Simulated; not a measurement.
Species: the radon ion Rn67+. Configuration: [Ar] 3d1 (the NIST ground configuration).

Method: scalar-relativistic Kohn-Sham, MS2 meta-GGA, spin-unpolarised, spherical densities, finite nucleus; meta-GGA in the generalised Kohn-Sham scheme; Fermi nuclear charge, rms radius 5.6915 fm; computed with a radial shooting solver on a logarithmic mesh with Libxc functionals.

Energy parts (eV):
| part | energy |
|---|---|
| total | -502873.72 |
| kinetic | 593753.71 |
| electron-nucleus | -1142810.93 |
| Hartree | 52217.59 |
| exchange-correlation | -6034.08 |

Orbitals (lengths in bohr, moments of r in powers of bohr):
[
 {"orbital": "1s", "occ.": "2", "eigenvalue (eV)": "-104002.0", "<r>": "0.01504"},
 {"orbital": "2s", "occ.": "2", "eigenvalue (eV)": "-23228.87", "<r>": "0.06275"},
 {"orbital": "2p", "occ.": "6", "eigenvalue (eV)": "-20511.16", "<r>": "0.05745"},
 {"orbital": "3s", "occ.": "2", "eigenvalue (eV)": "-9039.868", "<r>": "0.1542"},
 {"orbital": "3p", "occ.": "6", "eigenvalue (eV)": "-8248.708", "<r>": "0.1545"},
 {"orbital": "3d", "occ.": "1", "eigenvalue (eV)": "-7621.396", "<r>": "0.1376"},
 {"orbital": "4s", "occ.": "0", "eigenvalue (eV)": "-4698.245", "<r>": "0.2931"},
 {"orbital": "4p", "occ.": "0", "eigenvalue (eV)": "-4385.635", "<r>": "0.2995"}
]

The highest occupied level is 3d at -7621.4 eV. The density falls to 0.001 e/bohr^3 at r = 0.50 bohr. Summed over all electrons, <r^2> = 0.2759 bohr^2, which gives a Langevin (diamagnetic) susceptibility term of -0.219 x 10^-6 cm^3/mol. For comparison, the ionisation energy in NIST's Atomic Spectra Database is 7800 eV (theoretical). In exact Kohn-Sham theory the highest level is minus the ionisation energy, but local and semilocal functionals leave it too shallow, through self-interaction and a potential that decays too fast; potentials with the right tail come closer.

Beside tabulated values, note that spin-unpolarised runs miss the spin-polarisation part of the exchange energy of open shells, and scalar-relativistic runs lack spin-orbit coupling.

Time and hardware: the run behind this took 0.09 s of wall time on one thread (processor not recorded).
